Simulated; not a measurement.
Species: Pa III. Configuration: [Rn] 5f2 6d1. Calculated with a radial shooting solver on a logarithmic mesh with Libxc functionals: scalar-relativistic Kohn-Sham, r2SCAN, spin-unpolarised, spherical densities, finite nucleus; meta-GGA in the generalised Kohn-Sham scheme; Fermi nuclear charge, rms radius 5.6995 fm; hard spherical wall at 1.5 bohr.

Normalised radial functions P(r) = r R(r), r in bohr:

r               6s       7s
0.0006245   0.0878   0.1097
0.0009096   0.1129   0.1410
0.001325    0.1428   0.1783
0.001929    0.1762   0.2201
0.00281     0.2096   0.2617
0.004093    0.2351   0.2936
0.005961    0.2387   0.2979
0.008682    0.1994   0.2485
0.01264     0.0942   0.1168
0.01856    -0.0868  -0.1095
0.02704    -0.2843  -0.3556
0.03938    -0.3576  -0.4445
0.05735    -0.1323  -0.1576
0.08353     0.3298   0.4195
0.1217      0.4771   0.5766
0.1772     -0.1598  -0.2538
0.2581     -0.7100  -0.8280
0.3759      0.1193   0.4192
0.5474      1.0229   0.8792
0.8037     -0.2120  -1.2231
1.171      -1.3677   0.9896

6s: eigenvalue 148.60 eV, 5 radial nodes at r = 0.0157, 0.0644, 0.165, 0.363, 0.772 bohr, <r> = 0.943 bohr, 90 % of the charge inside 1.28 bohr. 7s (empty): eigenvalue 604.54 eV, 6 radial nodes at r = 0.0157, 0.0640, 0.162, 0.342, 0.644, 1.05 bohr, <r> = 0.890 bohr, 90 % of the charge inside 1.33 bohr.

Run time: the calculation behind this took 0.19 s on one thread of Arm Neoverse N1. The host was shared with other jobs, which can slow a run.
